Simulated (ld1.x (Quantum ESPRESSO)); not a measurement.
## Tb (Z = 65) TM semilocal: all-electron and pseudo phase curves

* Element: terbium (Tb)
* Generator: ld1.x (Quantum ESPRESSO) 7.5
* Type: norm-conserving Troullier–Martins (semilocal form)
* Functional: LDA (PZ)
* Relativity: scalar-relativistic
* Frozen core: [Kr] 4d10 5s2
* Valence charge: 17
* Reference configuration: 4f9 5p6 5d0 6s2 6p0
* Partial waves: 5p (bound): rc 1.60 bohr; 5d (bound, empty): rc 3.95 bohr; 4f (bound): rc 1.05 bohr; 6s (bound): rc 2.85 bohr
* Local potential: the s channel
* Core correction: none

The phase is arctan(r·u′/u) with u = r·R(r), unwrapped; energies in Ry, scanned from -4 to 5 Ry. A pole is an energy at which the radial function vanishes at the test radius. The pseudo phase is shifted by a multiple of π to meet the all-electron one at the reference energy, and phase errors are pseudo minus all-electron; the curves can meet again beyond the range given. Levels narrower than the energy grid can be missing from the lists of poles. n/a: not evaluated, since a narrow level or a reset projector energy made the automatic matching unsafe.

Task: For each channel, where are the poles, and over which energies does the pseudopotential scatter like the atom?

Result:

| channel | radius (bohr) | reference energy (Ry) | poles, all-electron | poles, pseudo | unbroken range about the reference energy with phases within 0.05 rad | phase error 1 Ry above the reference energy (rad) |
| --- | --- | --- | --- | --- | --- | --- |
| s | 4.29 | -0.28 | -3.49, 0.28, 3.42 | 0.26, 2.25, 4.81 | -3.5 to 0.9 | -0.028 |
| p | 4.29 | -1.83 | 0.92, 4.29 | 0.91, 4.19 | n/a | n/a |
| d | 4.29 | -0.11 | 0.09, 2.21 | 0.09, 2.44 | below 0.6 | +0.368 |
| f | 4.29 | -0.24 | -0.22, 1.64, 4.25 | -0.22, 1.64, 4.31 | below 2.6 | +0.006 |

Phases in the f channel:

```csv
E (Ry),all-electron,pseudo
-4.00,1.459,1.459
-3.52,1.452,1.452
-3.04,1.444,1.444
-2.56,1.434,1.434
-2.08,1.421,1.421
-1.60,1.403,1.403
-1.12,1.379,1.379
-0.64,1.338,1.338
-0.16,-1.850,-1.850
0.32,-2.084,-2.084
0.80,-3.651,-3.646
1.28,-4.568,-4.567
1.76,-4.748,-4.746
2.24,-4.906,-4.899
2.72,-5.763,-5.648
3.20,-7.596,-7.576
3.68,-7.772,-7.765
4.16,-7.843,-7.837
4.64,-7.897,-7.889
```

Timing: the run behind this took 3.4 s of wall time on one thread (processor not recorded).
